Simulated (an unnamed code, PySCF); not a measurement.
C$_{4}$H$_{15}$NSi$_{2}$ (SMILES CN(C)[SiH2]CC[SiH3]), singlet, at a GFN2-xTB geometry, with bond 10-1 at 1.4 times its length. Base run: CASSCF(2,3)/STO-3G (PySCF).

Input for PySCF:
```python
from pyscf import gto, scf, mcscf
import numpy

mol = gto.Mole()
mol.atom = '''
    Si    3.49631674    0.47293417   -0.65119087
    C     1.96993735   -0.58174935   -0.24209722
    C     0.69948423    0.25222418   -0.08857244
    Si   -0.79334979   -0.84477864    0.31891422
    N    -2.23570529    0.07980957    0.16648406
    C    -2.33449188    1.45937022    0.57411571
    C    -3.51018751   -0.58807947    0.21296526
    H     3.27759006    1.17994117   -1.91588486
    H     4.67854811   -0.38338447   -0.76627423
    H     3.79455415    1.85136630    0.83961078
    H     1.81322519   -1.32798934   -1.02295817
    H     2.14051171   -1.14278304    0.67870950
    H     0.52252704    0.80877325   -1.01020503
    H     0.86114379    0.99318685    0.69635342
    H    -0.93817384   -1.92530554   -0.66444589
    H    -0.56353268   -1.45126270    1.64869833
    H    -1.36455504    1.94046480    0.49244384
    H    -2.68818927    1.55456563    1.60857710
    H    -3.04261174    1.98512201   -0.07371354
    H    -3.90532420   -0.64222639    1.23495661
    H    -4.23544349   -0.05035876   -0.40404326
    H    -3.40511270   -1.59970987   -0.16786448
'''
mol.basis = 'sto-3g'
mol.verbose = 3
mol.build()

mf = scf.RHF(mol)
mf.kernel()
mc = mcscf.CASSCF(mf, 3, 2)
mc.fix_spin_(ss=0.0)
mc.kernel()
occ = numpy.linalg.eigvalsh(mc.fcisolver.make_rdm1(mc.ci, mc.ncas, mc.nelecas))[::-1]
ss = mc.fcisolver.spin_square(mc.ci, mc.ncas, mc.nelecas)[0]
print('natural occupations', occ.round(4), ' <S^2>', round(ss, 4))
```

Programs used: unnamed code, PySCF; a row that names a program was run with it.

The base run was repeated with changes; each row names its change, and settings that it needs were set with it.

```
change                                            ΔE vs base (mEh)       natural occupations  <S^2> of the state
------------------------------------------------  ----------------  ------------------------  ------------------
base                                                         0.000            1.99 0.01 0.00                0.00
code = unnamed                                              -32.190                         -                   -
active space = 6 electrons, 5 orbitals                     -47.109  2.00 1.98 1.88 0.12 0.02                0.00
fix_spin_ = off                                              0.000            1.99 0.01 0.00                0.00
state_average = 2 states                                         ?                         -                   -
conv_tol = 1e-5                                              0.286            1.99 0.01 0.00                0.00
active space = 8 electrons, 8 orbitals                           ?                         ?                0.00
orbitals = fixed (CASCI); correction = SC-NEVPT2            -339.0            2.00 0.00 0.00                0.00
active space = 2 electrons, 2 orbitals                      10.638                 2.00 0.00                0.00
start = MP2 natural orbitals                               -32.160            1.88 0.12 0.00                0.00
active space = 4 electrons, 6 orbitals                           ?                         ?                0.00
```

Q: Fill in the missing entries.

A: 
- state_average = 2 states, ΔE vs base (mEh): 26.592
- active space = 8 electrons, 8 orbitals, ΔE vs base (mEh): -75.907
- active space = 8 electrons, 8 orbitals, natural occupations: 1.99 1.98 1.98 1.88 0.12 0.02 0.02 0.01
- active space = 4 electrons, 6 orbitals, ΔE vs base (mEh): -43.740
- active space = 4 electrons, 6 orbitals, natural occupations: 1.99 1.88 0.12 0.01 0.00 0.00

Active orbitals are taken around the Fermi level unless the row says otherwise; CASSCF can end in different local minima, and two programs can end on different orbitals. State-averaged rows give the lowest state.
